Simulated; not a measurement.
Problem. Bk45+, 52 electrons, occupied as [Kr] 4d10 4f6 (the NIST ground configuration). All-electron calculation, non-relativistic Kohn-Sham, LDA (Slater exchange, Perdew-Wang correlation), spin-unpolarised, spherical densities, point nucleus; relativity is left out, which matters for an element this heavy. Program: a radial shooting solver on a logarithmic mesh with Libxc functionals. Some entries of the table are withheld. Estimate them.

| orbital | occ. | eigenvalue (eV) | <r> (bohr) | <1/r> (bohr^-1) |
|---|---|---|---|---|
| 1s | 2 | -113977.4 | 0.01559 | 96.40 |
| 2s | 2 | -21550.39 | 0.06510 | 22.92 |
| 2p | 6 | -20952.50 | (1) | 22.97 |
| 3s | 2 | -6894.917 | 0.1604 | 9.130 |
| 3p | 6 | (2) | 0.1518 | (3) |
| 3d | 10 | -6057.968 | 0.1312 | 9.041 |
| 4s | 2 | (4) | 0.3244 | 4.410 |
| 4p | 6 | (5) | 0.3207 | 4.354 |
| 4d | 10 | -2592.996 | 0.3098 | 4.246 |
| 4f | 6 | -2257.941 | (6) | 4.077 |

Solution. 
(1) 2p <r> (bohr): 0.05485
(2) 3p eigenvalue (eV): -6602.823
(3) 3p <1/r> (bohr^-1): 9.097
(4) 4s eigenvalue (eV): -2983.022
(5) 4p eigenvalue (eV): -2845.662
(6) 4f <r> (bohr): 0.2832

Timing: the calculation behind this took 0.09 s of wall time on one thread (processor not recorded).
